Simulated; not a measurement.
Consider the ligand exchange at the Si–N bond: `CN[SiH](N)N` + HCl → `N[SiH](N)Cl` + CH₃NH₂.

Calculated with an electronic-structure code (gas phase, PBE0-D4/def2-TZVP geometries, no zero-point term in ΔE). CBS: MP2 limit from def2 TZ/QZ plus the TZ coupled-cluster correction, frozen cores. This one scheme is used for every species. Functionals use def2-TZVPP. One conformer a species, not always the lowest.

```csv
level,ΔE (kJ/mol)
B2PLYP,-51.1
PBE0,-55.3
HF/def2-QZVPP,-58.0
MP2/def2-QZVPP,-49.6
```

**Question.** What does CCSD(T)/CBS give? (Best estimate.)

**Answer.** The calculation gave: -48.7 kJ/mol. The listed levels differ from it by -2.4, -6.6, -9.3, -0.9 kJ/mol.

Largest T1 diagnostic among the species: 0.010.

In def2-TZVPP, CCSD(T) changes the Hartree–Fock value by +13.7 kJ/mol (the triples alone add +1.0 kJ/mol) and MP2 changes it by +10.9 kJ/mol. The D4 term adds +5.4 kJ/mol with B3LYP and +3.3 kJ/mol with PBE0; it sums over pairs of atoms, weighted by their polarisabilities, and B3LYP, whose exchange is more repulsive, gets the larger term.

B3LYP here is the variant with VWN-RPA as its local correlation; programs differ in this.

CCSD(T)/CBS has its own doubt, a few kJ/mol and more with outer-core shells, so smaller differences from it don't rank the levels.

Wall-clock times of runs on species here (2 to 14 atoms): CCSD(T)/def2-QZVPP single point, 0.95 s on 2 threads; CCSD(T)/def2-TZVPP single point (4 runs), 0.25 s to 4.9 min each on 2 to 4 threads. The processor was Arm Neoverse V1 (where recorded). Some hosts were shared, and the program was a development build.
